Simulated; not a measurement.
Results of a calculation; reference values are marked as such.
All-electron atom: Bk+ in [Rn] 5f9 7s1 (the NIST ground configuration). Code: a radial shooting solver on a logarithmic mesh with Libxc functionals. Model: scalar-relativistic Kohn-Sham, LDA (Slater exchange, Perdew-Zunger correlation), spin-unpolarised, spherical densities, finite nucleus; Fermi nuclear charge, rms radius 5.82 fm (estimated from 0.836 A^(1/3) + 0.57 fm).

Normalised radial functions P(r) = r R(r), r in bohr:

```
   r/bohr * 5s, o 5p, + 6s (the largest magnitude, 1.58, reaches the edge; | marks zero, & curves that meet)
 0.002538                             |o+  *
 0.003468                             |o+  *
 0.004775                             |o+  *
 0.006576                             | &  *
 0.008984                             | +o*
  0.01237                             |&   o
  0.01704                           *+|     o
  0.02346                       *  +  |      o
  0.03206                     *   +   |      o
  0.04415                       *  +  |   o
  0.06079                           o |&
  0.08305                    o        |   +    *
   0.1144                   o         |   +     *
   0.1575                           *+o
   0.2169              *       +      |           o
   0.2963                   *      +  |           o
   0.4081                       o     |      +      *
    0.562      o                      |       +                  *
   0.7678       o                 +   |                  *
    1.057            +      o         |      *
    1.456             +             o |*
    2.005                     +       &
    2.739                           + &
    3.772                             &
    5.195                             &
    7.097                             &
    9.774                             &
```

5s: eigenvalue -391.49 eV, 4 radial nodes at r = 0.0140, 0.0583, 0.151, 0.342 bohr, <r> = 0.601 bohr, 90 % of the charge inside 0.847 bohr. 5p: eigenvalue -258.94 eV, 3 radial nodes at r = 0.0556, 0.159, 0.373 bohr, <r> = 0.679 bohr, 90 % of the charge inside 0.966 bohr. 6s: eigenvalue -61.170 eV, 5 radial nodes at r = 0.0140, 0.0581, 0.150, 0.328, 0.702 bohr, <r> = 1.33 bohr, 90 % of the charge inside 1.89 bohr.

Cost: the run behind this needed 0.17 s of wall time on one thread (processor not recorded).
